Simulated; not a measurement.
Species: the thulium ion Tm+. Configuration: [Xe] 4f(5/2: 6, 7/2: 7) 6p(1/2: 1, 3/2: 0) (not the ground configuration). Method: Dirac Kohn-Sham, PBE, spin-unpolarised, spherical densities, finite nucleus; Fermi nuclear charge, rms radius 5.2256 fm; computed with a radial shooting solver on a logarithmic mesh with Libxc functionals.

Spin-orbit splittings of the eigenvalues, e(l+1/2) - e(l-1/2), with zeta = 2 splitting/(2l+1) and mean radii in bohr:

shell  occ.  splitting (eV)  zeta (eV)  <r> j=l-1/2  <r> j=l+1/2
2p        6           980.2      653.4      0.07008      0.07746
3p        6           207.0      138.0       0.2103       0.2241
3d       10           45.23      18.09       0.1973       0.2016
4p        6           46.70      31.13       0.5062       0.5381
4d       10           8.494      3.397       0.5652       0.5766
4f       13           1.197     0.3420       0.7928       0.8142
5p        6           5.730      3.820        1.390        1.502
6p        1          0.4487     0.2991        4.458        4.726

Cost: the run behind this needed 0.17 s of wall time on one thread (processor not recorded).
